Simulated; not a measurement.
Consider the ligand exchange at a B–C bond: `BC(O)=[Se]` + `C=C([SiH3])S` → `BSC(=C)[SiH3]` + `OC=[Se]`.

Isolated molecules relaxed with PBE0-D4/def2-TZVP; ΔE leaves out vibrations. CCSD(T)/CBS adds triple-zeta CCSD(T) − MP2 to the extrapolated MP2 energy (def2 sets, frozen cores). DFT in def2-TZVPP. For Se outer-core shells are correlated without core-valence functions, which leaves a few kJ/mol of doubt a bond. Scalar relativity is left out up to krypton. Each species was taken in one conformer, which may not be the lowest. Close contacts that the SMILES don't draw, and that count in the energies: Se···B 2.31 Å in `BC(O)=[Se]`.

Is it downhill or uphill in electronic energy at CCSD(T)/CBS, and by how much? (An estimate is asked.)

The calculation gave: Downhill: ΔE = -14.3 kcal/mol.

What do these levels give: B2PLYP, PBE, MP2/def2-TZVPP, CCSD(T)/def2-TZVPP, MP2/def2-QZVPP, HF/CBS(def2)? (Estimate.)

The calculation gave: B2PLYP -13.6, PBE -10.1, MP2/def2-TZVPP -13.7, CCSD(T)/def2-TZVPP -14.0, MP2/def2-QZVPP -13.9, HF/CBS(def2) -17.5 kcal/mol.

Largest T1 diagnostic among the species: 0.019.

From PBE to PBE0 (25 % exact exchange), in def2-TZVPP and without D4, ΔE moves by −1.1 kcal/mol. In def2-TZVPP, CCSD(T) changes the Hartree–Fock value by +3.4 kcal/mol (the triples alone add +0.4 kcal/mol) and MP2 changes it by +3.7 kcal/mol.

Wall times of runs on species here (5 to 12 atoms): PBE0-D4/def2-TZVPP single point (4 runs), 1.6 to 4.2 s each on 2 to 4 threads; PBE0-D4/def2-TZVP vibrational analysis (3 runs), 39 s to 2.9 min each on 2 threads. They ran on Arm Neoverse V1 or Arm Neoverse V2. The hosts were shared with other jobs. The program was a development build.
